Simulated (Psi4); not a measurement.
chromium atom (Cr), septet.

Input for Psi4:
```
memory 2 GB

molecule mol {
0 7
Cr    0.000000    0.000000    0.000000
}

set {
  basis def2-svp
  reference rohf
}

energy('scf')
print_variables()
```

Q: Give the number of basis functions at the level HF/def2-SVP.

A: 31

Q: What total energy does HF/def2-SVP give?

A: -28386.8370 eV

These values belong to the state on which the SCF converged, which isn't shown to be the lowest.
